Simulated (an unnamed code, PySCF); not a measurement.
C$_{2}$H$_{9}$AlO$_{3}$ (SMILES CO.[CH3][Al]([OH])[OH]), singlet, at a GFN2-xTB geometry (such geometries of metal compounds can be far from the true shape). Base run: CASSCF(6,5)/STO-3G in PySCF.

The PySCF input:
```python
from pyscf import gto, scf, mcscf
import numpy

mol = gto.M(
    atom='''
Al    0.161598    0.048565    0.654169
C     1.651870    1.317375    0.200624
H     2.302349    0.957223   -0.597087
H     2.299474    1.465384    1.064817
H     1.315640    2.311962   -0.093700
O     0.608908   -1.541859    0.804436
H     0.932496   -2.401017    1.018928
O    -1.149033    0.725689    1.436818
H    -1.683346    1.074138    2.131880
C    -0.554637   -0.576097   -2.315877
O    -0.818657   -0.041474   -1.040370
H    -1.397843   -1.172483   -2.674439
H     0.316114   -1.216600   -2.198616
H    -0.326428    0.211218   -3.038550
H    -1.572364    0.552321   -1.032976
''',
    basis='sto-3g',
    charge=0,
    spin=0,
    verbose=4,
)

mf = scf.RHF(mol)
mf.kernel()
mc = mcscf.CASSCF(mf, 5, 6)
mc.fix_spin_(ss=0.0)
mc.kernel()
occ = numpy.linalg.eigvalsh(mc.fcisolver.make_rdm1(mc.ci, mc.ncas, mc.nelecas))[::-1]
ss = mc.fcisolver.spin_square(mc.ci, mc.ncas, mc.nelecas)[0]
print('natural occupations', occ.round(4), ' <S^2>', round(ss, 4))
```

Programs used: unnamed code, PySCF; a row that names a program was run with it.

Each row names what was changed in the base input (with any setting that the change needs).

```tsv
change	ΔE vs base (mEh)	natural occupations	<S^2> of the state	outcome
base	0.000	2.00 1.98 1.98 0.02 0.02	0.00	converged
correction = SC-NEVPT2	-203.9	2.00 1.98 1.98 0.02 0.02	0.00	converged
code = unnamed	0.020	-	-	converged
active space = 6 electrons, 8 orbitals	___	___	0.00	converged
solver = newton	-	-	-	not converged
active space = 4 electrons, 5 orbitals	0.975	1.98 1.98 0.02 0.02 0.00	0.00	converged
orbitals = fixed (CASCI); correction = SC-NEVPT2	___	___	0.00	converged
active space = 6 electrons, 4 orbitals	___	___	0.00	converged
start = MP2 natural orbitals	0.400	2.00 1.98 1.98 0.02 0.02	0.00	converged
fix_spin_ = off	0.000	2.00 1.98 1.98 0.02 0.02	0.00	converged
code = unnamed; correction = SC-NEVPT2, all electrons	-203.9	-	-	converged
```

Task: What belongs in the gaps?

Result: 
- active space = 6 electrons, 8 orbitals, ΔE vs base (mEh): -9.831
- active space = 6 electrons, 8 orbitals, natural occupations: 1.99 1.98 1.98 0.02 0.02 0.01 0.00 0.00
- orbitals = fixed (CASCI); correction = SC-NEVPT2, ΔE vs base (mEh): -197.3
- orbitals = fixed (CASCI); correction = SC-NEVPT2, natural occupations: 2.00 2.00 2.00 0.00 0.00
- active space = 6 electrons, 4 orbitals, ΔE vs base (mEh): 18.486
- active space = 6 electrons, 4 orbitals, natural occupations: 2.00 2.00 1.98 0.02

Active orbitals are taken around the Fermi level unless the row says otherwise; CASSCF can end in different local minima, and two programs can end on different orbitals. State-averaged rows give the lowest state.
